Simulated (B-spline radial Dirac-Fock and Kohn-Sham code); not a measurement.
# The M4-N67N67 Auger spectrum of Rn⁷⁺

System: Rn⁷⁺, configuration [Xe] 4f14 5d10 6s1.

The run's input, task.json:

```json
{"items": [{
  "Z": 86,
  "q": 7,
  "cfg": [[1, 0, 2], [2, 0, 2], [2, 1, 6], [3, 0, 2], [3, 1, 6], [3, 2, 10], [4, 0, 2], [4, 1, 6], [4, 2, 10], [4, 3, 14], [5, 0, 2], [5, 1, 6], [5, 2, 10], [6, 0, 1]],
  "A": 222,
  "rrms": 5.6915,
  "do": ["binding", "quiet", "double"]
}]}
```

Launch: `python xray_run.py task.json out`

These are calculated numbers from a radial B-spline solver; the model is ΔSCF Dirac-Fock with Breit, self-energy and vacuum polarisation, finite nucleus, configuration average. The two-hole levels come from diagonalising the Coulomb interaction among the jj configurations; intensities are independent-particle Coulomb rates. Kinetic energies are from the vacuum level. No correlation. Open outer shells are spectators and are not coupled to the holes.

```tsv
kinetic energy (eV)	J	leading jj holes (weight)	leading LS term (weight)
2405.2	0	N6N6 (0.87)	¹S0 (0.78)
2415.9	2	N6N6 (0.85)	¹D2 (0.49)
2419.3	1	N6N7 (1.00)	³P1 (1.00)
2420.6	6	N6N7 (0.96)	¹I6 (0.97)
2420.6	4	N6N6 (0.98)	³H4 (0.61)
2422.0	0	N7N7 (0.87)	³P0 (0.78)
2422.3	2	N6N7 (0.76)	³P2 (0.55)
2426.4	3	N6N7 (1.00)	³F3 (1.00)
2426.8	4	N6N7 (0.98)	³F4 (0.35)
2428.3	5	N6N7 (1.00)	³H5 (1.00)
2429.0	2	N7N7 (0.89)	¹D2 (0.49)
2433.3	4	N7N7 (1.00)	³F4 (0.60)
2434.7	6	N7N7 (0.96)	³H6 (0.97)
```

The intensity is shared as follows: 2420.6 eV 50.7 %, 2420.6 eV 20.5 %, 2428.3 eV 11.1 %, 2426.8 eV 7.4 %, 2415.9 eV 4.0 %, 2426.4 eV 2.6 %, 2422.3 eV 1.4 %, 2405.2 eV 0.8 %, 2434.7 eV 0.7 %, 2419.3 eV 0.5 %, 2429.0 eV 0.2 %, 2433.3 eV 0.2 %, 2422.0 eV 0.0 %.

The strongest line, by its leading LS label ¹I6, lies at 2420.6 eV. The mean weight of the leading component is 0.93 in jj and 0.74 in LS coupling, so jj labels describe these levels better.

Run: 87 s of CPU time on 1 thread of Neoverse-N1 (shared host), peak memory 0.59 GiB.
